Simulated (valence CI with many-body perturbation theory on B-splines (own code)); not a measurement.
Ra XXXIX: magnetic and hyperfine properties of the levels

Calculated by relativistic CI+MBPT: four valence electrons over a frozen Dirac-Fock core [Kr] 4d10, radial functions for each j: 8 s, 8 p, 9 d, 9 f, 6 g, 3 h, 2 i, with the one-electron correlation potential Σ1, the two-electron term Σ2, the three-electron term Σ3, Breit, model QED; selected CI, second order for the rest (own B-spline code, finite nucleus).

The last digits are not significant, and no measured levels were compared; by estimate large intervals hold to a few tenths of a per cent, small ones and those within an open d or f shell to about a per cent. Core correlation moves these levels by up to 7200 cm⁻¹, and in measured spectra 5 to 20 % of such shifts remained as error; rates that hang on mixing are uncertain with them. Only levels of the ground parity were solved; by the run's estimate the other parity begins above the list, which can be wrong where configurations are misplaced.

A/g_I is the dipole constant over the nuclear g factor μ/I (μ in nuclear magnetons, uniformly magnetised nucleus), B/Q the quadrupole constant per barn. Both hold the static response of the core; the bare values leave it out. Large factors of s and p1/2 electrons are usually good to 5 to 10 %; those of open d and f shells near neutrality can be off by tens of per cent, and small factors of p3/2, d and f electrons come from cancelling terms and can be off by a factor of two or in sign, in half-filled shells by more. B is blank for J = 1/2, where it vanishes, and for nearly pure S terms. Energies count from the lowest level. Levels with J = 0 are left out.

Levels are named by their leading jj configuration (3d3/2^4 stands for four electrons in 3d with j = 3/2), which in mixed levels can hold well under half, so a name can repeat and another be missing. Letters in brackets count levels of one name in rising energy.

| Level | E (eV) | g | A/g_I (MHz) | A/g_I bare | B/Q (MHz/b) | B/Q bare |
| --- | --- | --- | --- | --- | --- | --- |
| (4f5/2^4) J=4 | 0.000 | 0.721 | 10500 | 9980 | -6510 | -5950 |
| (4f5/2^4) J=2 | 5.379 | 0.872 | 9640 | 9600 | 6600 | 6050 |
| (4f5/2^3 4f7/2) J=5 [a] | 7.668 | 0.927 | 7860 | 7830 | -4850 | -4460 |
| (4f5/2^3 4f7/2) J=4 [a] | 11.261 | 0.974 | 8010 | 8180 | -7470 | -6800 |
| (4f5/2^3 4f7/2) J=6 [a] | 11.480 | 0.995 | 7300 | 7470 | -1530 | -1450 |
| (4f5/2^3 4f7/2) J=1 [a] | 11.951 | 0.208 | 19300 | 17800 | 1550 | 1400 |
| (4f5/2^3 4f7/2) J=7 | 12.907 | 1.014 | 7260 | 7490 | 3500 | 3090 |
| (4f5/2^3 4f7/2) J=3 [a] | 13.375 | 1.008 | 7460 | 7690 | -5040 | -4590 |
| (4f5/2^3 4f7/2) J=2 [a] | 13.726 | 0.734 | 10900 | 10400 | -3780 | -3410 |
| (4f5/2^3 4f7/2) J=8 | 13.810 | 1.027 | 7170 | 7450 | 8780 | 7840 |
| (4f5/2^3 4f7/2) J=3 [b] | 14.294 | 1.025 | 6630 | 6840 | 6680 | 6100 |
| (4f5/2^3 4f7/2) J=2 [b] | 14.994 | 1.414 | 2000 | 3170 | -2220 | -2120 |
| (4f5/2^3 4f7/2) J=5 [b] | 16.906 | 1.098 | 6020 | 6440 | -352 | -470 |
| (4f5/2^2 4f7/2^2) J=6 [a] | 18.846 | 0.963 | 7110 | 7140 | -1090 | -985 |
| (4f5/2^3 4f7/2) J=4 [b] | 19.275 | 1.188 | 4760 | 5370 | 11100 | 10100 |
| (4f5/2^2 4f7/2^2) J=7 [a] | 20.541 | 1.039 | 6430 | 6660 | 1440 | 1260 |
| (4f5/2^2 4f7/2^2) J=8 [a] | 21.780 | 1.070 | 6220 | 6560 | 5320 | 4710 |
| (4f5/2^3 4f7/2) J=1 [b] | 22.064 | 1.490 | -1300 | -214 | 3170 | 2860 |
| (4f5/2^3 4f7/2) J=4 [c] | 22.474 | 1.096 | 5800 | 6180 | -1990 | -1890 |
| (4f5/2^2 4f7/2^2) J=4 [a] | 22.805 | 1.033 | 6990 | 7270 | -5970 | -5420 |
| (4f5/2^2 4f7/2^2) J=2 [a] | 23.205 | 1.128 | 5310 | 5760 | 4170 | 3810 |
| (4f5/2^2 4f7/2^2) J=5 [a] | 23.456 | 1.131 | 5470 | 5950 | 5080 | 4590 |
| (4f5/2^2 4f7/2^2) J=3 [a] | 23.532 | 0.940 | 7630 | 7620 | -5030 | -4580 |
| (4f5/2^2 4f7/2^2) J=5 [b] | 23.908 | 1.124 | 5210 | 5640 | 6170 | 5540 |
| (4f5/2^2 4f7/2^2) J=2 [b] | 23.952 | 1.182 | 3320 | 3750 | 688 | 555 |
| (4f5/2^3 4f7/2) J=6 [b] | 24.043 | 1.126 | 5920 | 6440 | 6520 | 5800 |
| (4f5/2^2 4f7/2^2) J=1 | 24.542 | 1.025 | 7260 | 7540 | -872 | -817 |
| (4f5/2^2 4f7/2^2) J=3 [b] | 24.693 | 1.232 | 3820 | 4510 | 172 | 121 |
| (4f5/2^2 4f7/2^2) J=9 | 25.452 | 1.037 | 6610 | 6850 | 15700 | 14200 |
| (4f5/2^2 4f7/2^2) J=8 [b] | 25.569 | 1.009 | 6940 | 7120 | 8230 | 7510 |
| (4f5/2^2 4f7/2^2) J=4 [b] | 26.096 | 1.176 | 4070 | 4570 | 1580 | 1340 |
| (4f5/2^2 4f7/2^2) J=2 [c] | 26.298 | 1.141 | 5550 | 6080 | 1620 | 1490 |
| (4f5/2^2 4f7/2^2) J=5 [c] | 26.304 | 1.067 | 6650 | 7020 | -2560 | -2320 |
| (4f5/2^2 4f7/2^2) J=6 [b] | 26.940 | 1.046 | 6460 | 6740 | 495 | 419 |
| (4f5/2^2 4f7/2^2) J=2 [d] | 26.951 | 0.908 | 8880 | 8890 | 1200 | 1140 |
| (4f5/2^2 4f7/2^2) J=7 [b] | 28.085 | 1.058 | 6580 | 6910 | 4290 | 3880 |
| (4f5/2^2 4f7/2^2) J=3 [c] | 28.845 | 1.134 | 5160 | 5620 | 5230 | 4740 |
| (4f5/2^2 4f7/2^2) J=6 [c] | 28.977 | 1.061 | 6460 | 6790 | -1810 | -1680 |

The calculation behind this took 4 min of wall time on one thread of Intel Xeon Platinum 8488C (Sapphire Rapids). The host was shared, so the time is rough.
